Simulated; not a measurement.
Values are calculated unless marked as measured or tabulated.
Problem. The mean radii <r> (bohr) of the occupied orbitals of an atom or ion are listed with their occupations. Level of theory: Dirac Kohn-Sham, BLYP, spin-unpolarised, spherical densities, finite nucleus; Fermi nuclear charge, rms radius of each element as measured or else 0.836 A^(1/3) + 0.57 fm (a radial shooting solver on a logarithmic mesh with Libxc functionals).

orbital  occ.      <r>
1s1/2       2  0.01281
2s1/2       2  0.05290
2p1/2       2  0.04254
2p3/2       4  0.05333
3s1/2       2   0.1380
3p1/2       2   0.1292
3p3/2       4   0.1486
3d3/2       4   0.1278
3d5/2       6   0.1334
4s1/2       2   0.2987
4p1/2       2   0.2961
4p3/2       4   0.3337
4d3/2       4   0.3287
4d5/2       6   0.3397
4f5/2       6   0.3250
4f7/2       8   0.3303
5s1/2       2   0.6138
5p1/2       2   0.6347
5p3/2       4   0.7141
5d3/2       4   0.7877
5d5/2       6   0.8150
6s1/2       2    1.327
6p1/2       2    1.459
6p3/2       4    1.670
5f5/2       6    1.142

Name the element and its charge. Open shells, if any, fill j = l - 1/2 first.

Solution. Z = 96, curium, charge +4: Cm4+ in [Rn] 5f6. The 1s radius gives Z: for a bare nucleus <r> = (2 gamma + 1)/(2Z) with gamma = sqrt(1 - (Z/c)^2), 0.01264 bohr for Z = 96, and screening makes it slightly larger (0.01281 here). The occupations add up to 92, and the charge is Z minus that.

Run time: the calculation behind this took 0.21 s of wall time on one thread (processor not recorded).
